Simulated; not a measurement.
Values are calculated unless marked as measured or tabulated.
Species: Fm+. Configuration: [Rn] 5f12 7s1. Level of theory: Dirac Kohn-Sham, PBE, spin-unpolarised, spherical densities, point nucleus; open shells fill j = l - 1/2 first (a radial shooting solver on a logarithmic mesh with Libxc functionals).

Normalised radial functions P(r) = r R(r) (large component), r in bohr:

r,6s1/2
0.0008085,0.0800
0.001105,0.0951
0.001521,0.1116
0.002095,0.1280
0.002885,0.1416
0.003973,0.1483
0.005428,0.1424
0.007474,0.1159
0.01029,0.0612
0.01418,-0.0237
0.01937,-0.1231
0.02667,-0.2044
0.03673,-0.2012
0.05058,-0.0601
0.06965,0.1764
0.09515,0.3045
0.131,0.1048
0.1805,-0.3088
0.2485,-0.3595
0.3395,0.1860
0.4675,0.6021
0.6439,0.0845
0.8867,-0.8120
1.221,-1.0657
1.668,-0.6860
2.297,-0.2470
3.164,-0.0479
4.357,-0.0043
5.952,-0.0002
8.197,0.0000
11.29,0.0000

6s1/2: eigenvalue -66.478 eV, 5 radial nodes at r = 0.0131, 0.0551, 0.142, 0.311, 0.663 bohr, <r> = 1.25 bohr, 90 % of the charge inside 1.79 bohr.

Timing: the run behind this took 0.21 s of wall time on one thread (processor not recorded).
